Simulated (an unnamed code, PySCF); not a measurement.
Complex: CHN (SMILES C#N) (first 3 atoms) with GeH4 (SMILES [GeH4]); geometry from B3LYP-D3(BJ)/def2-TZVP.
(charge 0, multiplicity 1):
```csv
atom,x (Å),y (Å),z (Å)
C,-0.1556,-0.0408,0.5189
N,-0.3097,0.4319,-0.5140
H,-0.0117,-0.4775,1.4829
Ge,0.1191,0.0050,4.7260
H,-0.5321,1.2397,4.0874
H,-0.7960,-0.5727,5.8121
H,1.4841,0.3764,5.3179
H,0.3257,-1.0618,3.6321
```

Interaction energies are E(AB) − E(A) − E(B) at the monomers' geometry in the complex; basis-set methods are counterpoise corrected.

Frozen-core correlation. Filled d and f shells under p-block atoms count as core. Rows in 6-31G* carry no dispersion term and start afresh at each structure (6-31G* with six Cartesian d functions); the Pople sets are all-electron and without relativity. MP2/6-31G* freezes PySCF's default core, which leaves 3d correlated.

The values were computed with the unnamed code; PySCF for 6-31G* rows, M06-2X, the dispersion terms. Values without a source in brackets are computed.

```csv
level,interaction energy (kcal/mol)
BLYP/def2-TZVPPD,0.18
PBE0/def2-TZVPPD,-0.44
PBE0-D4/def2-TZVPPD,-0.90
BHLYP-D3(BJ)/def2-TZVPPD,-1.00
M06-2X/def2-TZVPPD,-0.51
B2PLYP-D3(BJ)/def2-TZVPPD,-0.81
MP2/6-31G*,[?]
MP2/aug-cc-pVDZ,[?]
SCS-MP2/aug-cc-pVTZ,-0.49
```

### Question
What belongs in the gaps?

### Answer

- MP2/6-31G*, interaction energy (kcal/mol): -0.23
- MP2/aug-cc-pVDZ, interaction energy (kcal/mol): -0.57
